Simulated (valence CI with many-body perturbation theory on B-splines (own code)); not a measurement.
# Hyperfine factors and g values of Mc XII

Calculated by relativistic CI+MBPT: four valence electrons over a frozen Dirac-Fock core [Rn] 5f14, radial functions for each j: 9 s, 9 p, 10 d, 8 f, 5 g, 3 h, 1 i, with the one-electron correlation potential Σ1, the two-electron term Σ2, the three-electron term Σ3, Breit, model QED; selected CI, second order for the rest, scaled by the run's own slope (own B-spline code, finite nucleus).

No measured spectrum was set against this ion. As an estimate, terms of the open shell hold to 2 to 4 % of their energy, and close levels can change places. Core correlation moves these levels by up to 16000 cm⁻¹, and in measured spectra 5 to 20 % of such shifts remained as error; rates that hang on mixing are uncertain with them. The start configuration was taken from a lighter ion of the sequence.

A/g_I is the dipole constant over the nuclear g factor μ/I (μ in nuclear magnetons, uniformly magnetised nucleus), B/Q the quadrupole constant per barn. Both hold the static response of the core; the bare values leave it out. Large factors of s and p1/2 electrons are usually good to 5 to 10 %; those of open d and f shells near neutrality can be off by tens of per cent, and small factors of p3/2, d and f electrons come from cancelling terms and can be off by a factor of two or in sign, in half-filled shells by more. B is blank for J = 1/2, where it vanishes, and for nearly pure S terms. Energies count from the lowest level. Levels with J = 0 are left out.

Levels are named by their leading jj configuration (3d3/2^4 stands for four electrons in 3d with j = 3/2), which in mixed levels can hold well under half, so a name can repeat and another be missing. Letters in brackets count levels of one name in rising energy.

```tsv
Level	E (eV)	g	A/g_I (MHz)	A/g_I bare	B/Q (MHz/b)	B/Q bare
(6d3/2^3 6d5/2) J=1	5.417	1.500	-4380	-1040	1250	941
(6d3/2^3 6d5/2) J=4	7.228	1.080	912	3910	-428	-1480
(6d3/2^3 6d5/2) J=2	7.243	1.242	-1480	2150	4690	3860
(6d3/2^3 6d5/2) J=3	7.782	1.150	-373	3290	3720	2670
(6d3/2^2 6d5/2^2) J=2 [a]	12.255	1.235	-498	622	2700	2630
(6d3/2^2 6d5/2^2) J=4 [a]	12.605	1.155	-27.6	3000	-2350	-2730
(6d3/2^2 6d5/2^2) J=3 [a]	12.748	1.164	84.2	2340	1020	884
(6d3/2^2 6d5/2^2) J=5	13.452	1.086	1140	3530	3600	2750
(6d3/2^2 6d5/2^2) J=1	13.717	1.124	-1290	2970	855	575
(6d3/2^2 6d5/2^2) J=6	13.975	1.081	1020	3780	4590	3420
(6d3/2^2 6d5/2^2) J=3 [b]	14.390	1.088	915	4290	950	739
(6d3/2^2 6d5/2^2) J=2 [b]	14.495	1.107	1520	4270	2170	1750
(6d3/2^2 6d5/2^2) J=4 [b]	14.556	1.035	1630	3950	-951	-557
(6d3/2^2 6d5/2^2) J=2 [c]	16.191	0.985	2740	5770	-852	-983
(6d3/2^2 6d5/2^2) J=4 [c]	16.806	1.205	-848	2510	7550	6510
(6d3/2^2 6d5/2^2) J=2 [d]	18.228	1.162	-133	3540	-2820	-2200
(6d3/2 6d5/2^3) J=4 [a]	19.476	1.155	570	2590	-4760	-4490
(6d3/2 6d5/2^3) J=3 [a]	19.505	1.186	249	1890	914	1340
(6d3/2 6d5/2^3) J=1 [a]	20.127	0.944	3580	3030	1360	805
(6d3/2 6d5/2^3) J=5	20.387	1.146	552	3240	-2850	-2600
(6d3/2 6d5/2^3) J=6	20.610	1.084	1230	3500	6570	6070
(6d3/2 6d5/2^3) J=2 [a]	21.207	1.047	1600	4160	3460	2410
(6d3/2 6d5/2^3) J=3 [b]	21.593	1.091	1170	3570	1920	2460
(6d3/2 6d5/2^3) J=1 [b]	23.255	1.428	-3750	600	-2790	-2100
(6d3/2 6d5/2^3) J=3 [c]	23.374	1.067	1470	3870	5600	4500
(6d3/2 6d5/2^3) J=4 [b]	23.627	1.052	2040	4280	6100	5730
(6d3/2 6d5/2^3) J=2 [b]	23.982	1.130	799	3690	-7340	-6080
(6d3/2^3 7s) J=1	24.453	0.290	-116000	-107000	-2780	-2550
(6d3/2^3 7s) J=2	25.266	1.098	115000	108000	-5490	-5070
(6d5/2^4) J=4	27.426	1.164	611	2770	-5110	-3970
(6d5/2^4) J=2	28.591	1.087	1880	2690	3050	2160
(6d3/2^2 6d5/2 7s) J=3 [a]	30.096	1.231	63800	61200	-2280	-2510
(6d3/2^2 6d5/2 7s) J=2 [a]	30.398	1.264	27900	28400	885	478
(6d3/2^2 6d5/2 7s) J=1 [a]	31.063	1.847	86600	83100	1420	958
(6d3/2^2 6d5/2 7s) J=4 [a]	31.472	1.163	34900	35000	3370	2170
(6d3/2^2 6d5/2 7s) J=5	31.915	1.170	51000	49900	5230	3660
```

Run time: the run behind this took 5.6 min (wall time) on one thread of Intel Xeon at 2.3 GHz. The host was shared with other jobs, which can slow a run.
